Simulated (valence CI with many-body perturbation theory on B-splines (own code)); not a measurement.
## Mc⁸³⁺: electric-dipole lines

Calculated by configuration interaction combined with many-body perturbation theory (CI+MBPT): four valence electrons over a frozen Dirac-Fock core [Ar] 3d10, radial functions for each j: 11 s, 11 p, 10 d, 8 f, 5 g, 2 h, with the one-electron correlation potential Σ1 (screened to all orders), the two-electron term Σ2, the three-electron term Σ3, Breit, model QED; selected single and double excitations, second order for the rest, scaled by the run's own slope (own B-spline code, finite nucleus).

The last digits are not significant, and no measured levels were compared; by estimate large intervals hold to a few tenths of a per cent, small ones and those within an open d or f shell to about a per cent. Among the levels kept, up to 480 cm⁻¹ of a level comes from second order outside the variational space, and about a tenth of that is noise between levels of different J, which matters for small intervals. The list stops below the first excitations out of the core. The start configuration was taken from a lighter ion of the sequence.

Lines 1 to 50 of 600 in falling wavelength, among levels below 27156 × 10³ cm⁻¹, chosen from the strongest by gf and those to the six lowest levels. Wavelengths and rates use the calculated energies. Electric multipoles are in the length gauge, E1 and E2 with the static RPA response of the core. Weak lines are less certain than strong ones. Lines between different terms over intervals too small for the method are left out, as are lines whose strength nearly cancels. Where a level lies close to another of its J and parity, the split of strength between their lines is uncertain. The highest levels of a list are the least certain.

Levels are named by their leading jj configuration (3d3/2^4 stands for four electrons in 3d with j = 3/2), which in mixed levels can hold well under half, so a name can repeat and another be missing. Letters in brackets count levels of one name in rising energy.

```csv
λ vac (nm),Upper,Lower,A (s⁻¹),S (a.u.) with core polarisation,S without
11.77,(4s^2 4p1/2 5p1/2) J=1,(4s^2 4p1/2 5s) J=1,2.74e+10,6.62e-02,6.71e-02
11.54,(4s^2 4p1/2 5p1/2) J=1,(4s^2 4p1/2 5s) J=0,1.53e+10,3.50e-02,3.55e-02
6.963,(4s 4p1/2 4p3/2 4d3/2) J=3 [a],(4s^2 4p3/2 4d3/2) J=2,1.44e+10,1.68e-02,1.77e-02
6.883,(4s 4p1/2 4d3/2^2) J=3,(4s^2 4d3/2^2) J=2,3.17e+10,3.57e-02,3.75e-02
6.755,(4s 4p1/2 4d3/2 4d5/2) J=4 [a],(4s^2 4p3/2 4f5/2) J=3,1.09e+10,1.49e-02,1.57e-02
6.607,(4s 4p1/2 4p3/2 4d5/2) J=4 [a],(4s^2 4p3/2 4d5/2) J=4,9.94e+09,1.27e-02,1.34e-02
6.589,(4s 4p1/2 4p3/2 4f7/2) J=5 [a],(4s^2 4p3/2 4f7/2) J=5,9.31e+09,1.45e-02,1.52e-02
6.471,(4s 4p1/2^2 4d3/2) J=2,(4s^2 4p1/2 4d3/2) J=1,3.43e+10,2.29e-02,2.40e-02
6.460,(4s 4p1/2 4p3/2 4d3/2) J=4,(4s^2 4p3/2 4d3/2) J=3,3.83e+10,4.59e-02,4.82e-02
6.448,(4s 4p1/2 4p3/2 4f5/2) J=4 [a],(4s^2 4d3/2 4d5/2) J=3,1.30e+10,1.54e-02,1.62e-02
6.405,(4s 4p1/2 4d3/2 4d5/2) J=5,(4s^2 4p3/2 4f5/2) J=4 [a],4.20e+10,5.99e-02,6.29e-02
6.405,(4p1/2^2 4d3/2^2) J=2,(4s 4p1/2 4d3/2^2) J=2 [b],3.03e+10,1.97e-02,2.06e-02
6.366,(4s 4p1/2 4p3/2 4f5/2) J=4 [b],(4s^2 4d3/2 4d5/2) J=3,1.24e+10,1.43e-02,1.50e-02
6.335,(4p1/2^2 4p3/2 4d3/2) J=3,(4s 4p1/2 4p3/2 4d3/2) J=2 [d],2.48e+10,2.18e-02,2.29e-02
6.305,(4s 4p1/2 4p3/2 4f5/2) J=5,(4s^2 4p3/2 4f5/2) J=4 [b],4.52e+10,6.15e-02,6.45e-02
6.210,(4s 4p1/2 4p3/2 4d5/2) J=4 [b],(4s^2 4p3/2 4d5/2) J=3,1.36e+10,1.45e-02,1.52e-02
6.180,(4s 4p1/2 4d3/2 4d5/2) J=4 [b],(4s^2 4p3/2 4f5/2) J=4 [a],1.51e+10,1.59e-02,1.66e-02
6.168,(4p1/2^2 4d3/2^2) J=2,(4s 4p1/2 4d3/2^2) J=1 [a],1.81e+10,1.05e-02,1.10e-02
6.113,(4s 4p1/2 4d3/2 4d5/2) J=4 [b],(4s^2 4p3/2 4f5/2) J=3,1.88e+10,1.91e-02,2.00e-02
6.056,(4s 4p1/2 4d3/2 4d5/2) J=2 [b],(4s^2 4p3/2 4f5/2) J=2,2.38e+10,1.30e-02,1.37e-02
6.021,(4s 4p1/2 4p3/2 4f7/2) J=6,(4s^2 4p3/2 4f7/2) J=5,6.38e+10,8.94e-02,9.37e-02
6.019,(4s 4p1/2 4p3/2 4f5/2) J=3 [b],(4s^2 4p3/2 4f5/2) J=2,2.61e+10,1.97e-02,2.06e-02
5.997,(4s 4p1/2 4p3/2 4d5/2) J=3 [a],(4s^2 4p3/2 4d5/2) J=2,1.40e+10,1.05e-02,1.10e-02
5.991,(4s 4p1/2 4p3/2 4d5/2) J=5,(4s^2 4p3/2 4d5/2) J=4,5.04e+10,5.88e-02,6.18e-02
5.987,(4s 4p1/2 4p3/2 4d3/2) J=2 [b],(4s^2 4p3/2 4d3/2) J=2,3.90e+10,2.07e-02,2.17e-02
5.976,(4s 4p1/2^2 4f5/2) J=2,(4s^2 4p1/2 4f5/2) J=2,2.11e+10,1.11e-02,1.17e-02
5.965,(4s 4p1/2 4p3/2 4f7/2) J=4 [b],(4s^2 4p3/2 4f7/2) J=4,1.45e+10,1.37e-02,1.44e-02
5.965,(4s 4p1/2 4d3/2 4d5/2) J=3 [b],(4s^2 4p3/2 4f5/2) J=3,3.84e+10,2.82e-02,2.96e-02
5.955,(4s 4p1/2 4p3/2 4f7/2) J=5 [b],(4s^2 4p3/2 4f7/2) J=4,5.50e+10,6.31e-02,6.61e-02
5.939,(4p1/2^2 4p3/2 4d5/2) J=4,(4s 4p1/2 4p3/2 4d5/2) J=4 [c],1.37e+10,1.27e-02,1.34e-02
5.912,(4s 4p1/2 4p3/2 4f7/2) J=4 [b],(4s^2 4p3/2 4f7/2) J=3,4.43e+10,4.06e-02,4.26e-02
5.909,(4s 4p1/2 4p3/2 4f5/2) J=4 [a],(4s^2 4p3/2 4f5/2) J=4 [a],1.76e+10,1.61e-02,1.69e-02
5.900,(4s 4p1/2 4p3/2 4d3/2) J=1 [b],(4s^2 4p3/2 4d3/2) J=0,3.83e+10,1.17e-02,1.22e-02
5.884,(4s 4p1/2^2 4p3/2) J=2,(4s^2 4p1/2 4p3/2) J=2,4.57e+10,2.30e-02,2.41e-02
5.883,(4s 4p1/2 4p3/2^2) J=3,(4s^2 4p3/2^2) J=2,5.18e+10,3.64e-02,3.83e-02
5.882,(4s 4p1/2 4p3/2 4d5/2) J=4 [c],(4s^2 4p3/2 4d5/2) J=3,3.96e+10,3.58e-02,3.76e-02
5.880,(4s 4p1/2 4d3/2 4d5/2) J=2 [c],(4s^2 4d3/2 4d5/2) J=2,2.02e+10,1.02e-02,1.07e-02
5.875,(4s 4p1/2^2 4f5/2) J=3,(4s^2 4p1/2 4f5/2) J=2,6.50e+10,4.55e-02,4.77e-02
5.856,(4s 4p1/2 4p3/2 4d3/2) J=3 [b],(4s^2 4p3/2 4d3/2) J=2,2.75e+10,1.91e-02,2.00e-02
5.849,(4s 4p1/2 4d3/2 4d5/2) J=2 [c],(4s^2 4p3/2 4f5/2) J=1,2.52e+10,1.25e-02,1.31e-02
5.849,(4s 4p1/2 4p3/2 4f5/2) J=2 [b],(4s^2 4p3/2 4f5/2) J=2,2.03e+10,1.00e-02,1.05e-02
5.840,(4s 4p1/2 4p3/2 4f5/2) J=4 [b],(4s^2 4p3/2 4f5/2) J=4 [a],1.44e+10,1.27e-02,1.34e-02
5.831,(4s 4p1/2^2 4d5/2) J=3,(4s^2 4p1/2 4d5/2) J=3,4.51e+10,3.09e-02,3.24e-02
5.828,(4p1/2^2 4p3/2 4d5/2) J=4,(4s 4p1/2 4p3/2 4d5/2) J=3 [c],3.76e+10,3.30e-02,3.47e-02
5.816,(4s 4p1/2 4p3/2 4d3/2) J=2 [c],(4s^2 4p3/2 4d3/2) J=1,2.96e+10,1.44e-02,1.51e-02
5.796,(4s 4p1/2 4p3/2 4f5/2) J=4 [c],(4s^2 4p3/2 4f5/2) J=4 [b],6.22e+10,5.38e-02,5.64e-02
5.796,(4s 4p1/2 4d3/2 4d5/2) J=3 [d],(4s^2 4d3/2 4d5/2) J=3,4.64e+10,3.12e-02,3.28e-02
5.789,(4s 4p1/2 4p3/2 4f5/2) J=3 [b],(4s^2 4p3/2 4f5/2) J=4 [a],1.50e+10,1.01e-02,1.06e-02
5.788,(4s 4p1/2 4p3/2 4d3/2) J=1 [c],(4s^2 4p3/2 4d3/2) J=1,6.13e+10,1.76e-02,1.85e-02
5.786,(4p1/2^2 4p3/2 4d5/2) J=3,(4s 4p1/2 4p3/2 4d5/2) J=2 [d],4.13e+10,2.76e-02,2.90e-02
```

Timing: the run behind this took 2.2 min of wall time on one thread of Arm Neoverse V2. The host was shared with other jobs.
